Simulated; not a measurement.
Consider the β-hydride elimination: `CO[SiH](Cl)Cl` → dichlorosilane + `C=O`.

Calculated with an electronic-structure code (gas phase, PBE0-D4/def2-TZVP geometries, no zero-point term in ΔE). CCSD(T)/CBS is the MP2 limit (def2-TZVPP, def2-QZVPP) plus CCSD(T) − MP2 in def2-TZVPP, frozen cores. This one scheme is used for every species. DFT in def2-TZVPP. B3LYP here is the variant with VWN-RPA as its local correlation; programs differ in this. HSE06 is defined as in plane-wave codes. One conformer a species, not always the lowest.

| level | ΔE (kcal/mol) | difference from CCSD(T)/CBS |
| --- | --- | --- |
| PBE-D4 | 51.4 | -2.1 |
| revPBE-D4 | 49.5 | -4.0 |
| BLYP-D4 | 48.3 | -5.2 |
| r2SCAN-D4 | 54.9 | 1.4 |
| B97M-V | 53.5 | 0.0 |
| PBE0-D4 | 54.8 | 1.3 |
| B3LYP-D4 | 51.9 | -1.6 |
| r2SCANh-D4 | 55.8 | 2.3 |
| r2SCAN0-D4 | 57.2 | 3.7 |
| BHLYP-D4 | 55.6 | 2.1 |
| CAM-B3LYP-D4 | 54.6 | 1.1 |
| ωB97X-V | 53.8 | 0.3 |
| B2PLYP | 50.5 | -3.0 |
| PBE-QIDH | 55.9 | 2.4 |
| PBE | 49.0 | -4.5 |
| revPBE | 43.4 | -10.1 |
| BLYP | 43.3 | -10.2 |
| r2SCAN | 54.2 | 0.7 |
| B3LYP | 48.1 | -5.4 |
| r2SCANh | 55.1 | 1.6 |
| r2SCAN0 | 56.4 | 2.9 |
| HSE06 | 52.8 | -0.7 |
| BHLYP | 52.6 | -0.9 |
| CAM-B3LYP | 52.4 | -1.1 |
| LC-ωPBE | 54.1 | 0.6 |
| RPA@PBE/def2-TZVPP | 47.8 | -5.7 |
| HF/def2-SVP | 46.3 | -7.2 |
| CCSD/def2-SVP | 46.4 | -7.1 |
| CCSD(T)/def2-SVP | 45.8 | -7.7 |
| HF/def2-TZVPP | 47.9 | -5.6 |
| MP2/def2-TZVPP | 54.4 | 0.9 |
| SCS-MP2/def2-TZVPP | 51.2 | -2.3 |
| CCSD/def2-TZVPP | 51.8 | -1.7 |
| CCSD(T)/def2-TZVPP | 51.8 | -1.7 |
| HF/def2-QZVPP | 48.0 | -5.5 |
| MP2/def2-QZVPP | 55.4 | 1.9 |
| SCS-MP2/def2-QZVPP | 52.2 | -1.3 |
| HF/CBS(def2) | 48.1 | -5.4 |
| MP2/CBS(def2) | 56.1 | 2.6 |
| CCSD/CBS(def2) | 53.5 | 0.0 |
| CCSD(T)/CBS | 53.5 | 0 |

Largest T1 diagnostic among the species: 0.015.

From PBE to PBE0 (25 % exact exchange), in def2-TZVPP and without D4, ΔE moves by +3.7 kcal/mol. In def2-TZVPP, CCSD(T) changes the Hartree–Fock value by +3.9 kcal/mol (the triples alone add −0.1 kcal/mol) and MP2 changes it by +6.5 kcal/mol.

CCSD(T)/CBS has its own doubt, a few kJ/mol and more with outer-core shells, so smaller differences from it don't rank the levels.

Wall-clock times of runs on species here (4 to 9 atoms): CCSD(T)/def2-SVP single point (3 runs), 0.3 to 3.5 s each; PBE-D4/def2-TZVPP single point (3 runs), 0.4 to 2.5 s each; B3LYP-D4/def2-TZVPP single point (3 runs), 0.5 to 4.9 s each; r2SCAN0-D4/def2-TZVPP single point (3 runs), 0.7 to 5.5 s each; CCSD(T)/def2-TZVPP single point (3 runs), 1 s to 2.1 min each; PBE0-D4/def2-TZVP vibrational analysis (3 runs), 4 s to 2.3 min each. They ran on 2 to 4 threads of Arm Neoverse V1 (where recorded). Some hosts were shared, and the program was a development build.
